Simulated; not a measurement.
Reactions of CH7NOSn, SMILES `C[O][SnH2][NH2]`.

Program: an electronic-structure code. Geometries: PBE0-D4/def2-TZVP. ΔE: electronic, gas phase. CCSD(T)/CBS is the MP2 limit (def2-TZVPP, def2-QZVPP) plus CCSD(T) − MP2 in def2-TZVPP, frozen cores. This one scheme is used for every species, atoms too. For atomizations the MP2-based limit and the directly extrapolated one differ by several kJ/mol either way, and by 10 to 25 for some Ge, Se and Sn compounds, so smaller differences from it don't rank the levels. Open shells (•) are unrestricted, without spin–orbit coupling. Spin–orbit coupling would lower the free atoms: a little for C, Cl, O; strongly for Sn. def2 core potentials past Kr. For Se, Sn outer-core shells are correlated without core-valence functions, so the limit isn't a true one: a few kJ/mol of doubt a bond, and 10 to 20 or more in all where bonds break to atoms. Scalar relativity is left out up to krypton. Each species was taken in one conformer, which may not be the lowest.

| reaction | MP2/CBS(def2) (kcal/mol) | CCSD(T)/CBS(def2) (kcal/mol) |
| --- | --- | --- |
| `C[O][SnH2][NH2]` + Cl• → `C[O][SnH][NH2]`• + HCl | -31.5 | -29.1 |
| `C[O][SnH2][NH2]` → C• + 7 H• + N• + O• + Sn• | 856.4 | 853.3 |
| `C[O][SnH2][NH2]` + `C[SeH]` → `C[O][SnH2][Se]C` + NH₃ | -21.9 | -20.6 |
| `C[O][SnH2][NH2]` + NH₃ → `[NH2][SnH2][NH2]` + CH₃OH | 7.0 | 6.9 |

Largest T1 diagnostic: 0.018, for `C[O][SnH][NH2]`•.

Wall times of runs on species here (2 to 13 atoms): PBE0-D4/def2-TZVPP single point (8 runs), 0.2 to 9 s each on 2 to 4 threads, plus one NVIDIA H100 GPU for one of the runs; PBE0-D4/def2-TZVP vibrational analysis (6 runs), 1.5 s to 2.2 min each on 2 to 4 threads. They ran on various AMD EPYC and Arm Neoverse processors (where recorded). Some hosts and some GPUs were shared, and the program was a development build.
